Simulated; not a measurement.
A set of 12 reactions (substitution), with CCSD(T)/CBS values in kJ/mol:

| reaction | ΔE |
| --- | --- |
| `FC=C(Cl)Cl` + HBr → `F/C=C(/Cl)Br` + HCl | -6.6 |
| `F/C=[CH]\[GeH2][F]` + H–F → `F/C=C/F` + `[F][GeH3]` | 110.2 |
| `CC(C)(C)OC(C)(C)C` + CH₃SH → `CSC(C)(C)C` + `CC(C)(C)O` | -52.7 |
| `CNC(O)(F)F` + NH₃ → `NC(O)(F)F` + CH₃NH₂ | 17.4 |
| `CC(C)BS` + `O[SiH](F)F` → `CC(C)O[SiH](F)F` + `BS` | 67.3 |
| `N#[C][SnH]([C]#N)[C]#N` + `BCO` → `BCOC#N` + `N#[C][SnH2][C]#N` | 76.6 |
| `CC[BH][AlH][CH3]` + `F[Si](S)(Cl)Cl` → `CS[Si](F)(Cl)Cl` + `CC[BH][AlH2]` | 43.1 |
| `[CH3][GeH2][Br]` + `C[NH][InH][OH]` → `C[N](C)[InH][OH]` + `[GeH3][Br]` | 65.5 |
| `C[SiH]1[SiH2][Se]1` + `[F][Ti]([F])([SH])[Cl]` → `C[S][Ti]([F])([F])[Cl]` + `[SiH2]1[SiH2][Se]1` | 51.2 |
| `OB(O)c1ccc[nH]1` + HBr → `Brc1ccc[nH]1` + `OBO` | 98.1 |
| `Cc1ccccc1` + CH₃OH → `COc1ccccc1` + CH₄ | 10.5 |
| `C[Si](S)(Cl)C=O` + `OB(O)S` → `O=COB(O)S` + `C[SiH](S)Cl` | -34.7 |

Computed with an electronic-structure code on PBE0-D4/def2-TZVP structures; ΔE is electronic, products minus reactants. CCSD(T)/CBS adds triple-zeta CCSD(T) − MP2 to the extrapolated MP2 energy (def2 sets, frozen cores). This one scheme is used for every species. Double bonds are as drawn, so ΔE can hold a change between cis and trans. Functionals use def2-TZVPP. def2 core potentials past Kr. For Br, Ge, In, Se, Sn, Ti outer-core shells are correlated without core-valence functions, which leaves a few kJ/mol of doubt a bond. Scalar relativity is left out up to krypton. One conformer a species, not always the lowest. Close contacts that the SMILES don't draw, and that count in the energies: O···B 1.68 Å in `BCO`.

Q: Give the mean, mean absolute and largest difference (level minus CCSD(T)/CBS, kJ/mol) for: PBE-D4, PBE0-D4, ωB97X-V, B2PLYP, PBE, r2SCAN, PBE0, HF/def2-TZVPP, MP2/def2-TZVPP, CCSD/def2-TZVPP, HF/def2-QZVPP, SCS-MP2/def2-QZVPP, MP2/CBS(def2), CCSD/CBS(def2). (Best estimate.)

A: Computed: 
```csv
level,mean,mean absolute,largest
PBE-D4,-6.1,6.6,-22.0
PBE0-D4,-4.7,5.9,-24.0
ωB97X-V,-5.5,7.7,-20.9
B2PLYP,-4.6,5.2,-17.4
PBE,-6.9,7.7,-25.3
r2SCAN,-5.3,7.2,-23.7
PBE0,-5.5,6.8,-25.4
HF/def2-TZVPP,-9.0,12.0,-50.8
MP2/def2-TZVPP,1.1,3.9,9.5
CCSD/def2-TZVPP,-1.0,3.2,-7.4
HF/def2-QZVPP,-9.2,12.0,-51.3
SCS-MP2/def2-QZVPP,-1.0,1.7,-6.8
MP2/CBS(def2),1.9,4.7,13.9
CCSD/CBS(def2),-0.2,1.7,-6.1
```

The largest T1 diagnostic in the set is 0.025, for `[F][Ti]([F])([SH])[Cl]` (customary mark 0.02).

CCSD(T)/CBS is a level of theory with its own doubt, and the functionals carry their triple-zeta basis error, so these figures describe this set and don't rank the functionals.

Wall-clock times of runs on species here (2 to 27 atoms): PBE-D4/def2-TZVPP single point (47 runs), 0.2 to 14 s each on 2 to 5 threads, plus one NVIDIA H100 GPU for 8 of the runs; wB97X-V/def2-TZVPP single point (47 runs), 0.4 to 15 s each on 2 to 5 threads, plus one NVIDIA H100 GPU for 8 of the runs; PBE0-D4/def2-TZVP relaxation (47 runs), 0.65 s to 3.6 min each on 2 to 5 threads, plus one NVIDIA H100 GPU for 9 of the runs; PBE0-D4/def2-TZVP vibrational analysis (35 runs), 1.2 s to 4.5 min each on 2 to 4 threads, plus one NVIDIA H100 GPU for 5 of the runs. They ran on various AMD EPYC, Arm Neoverse and Intel Xeon processors (where recorded). Some hosts and some GPUs were shared, and the program was a development build.
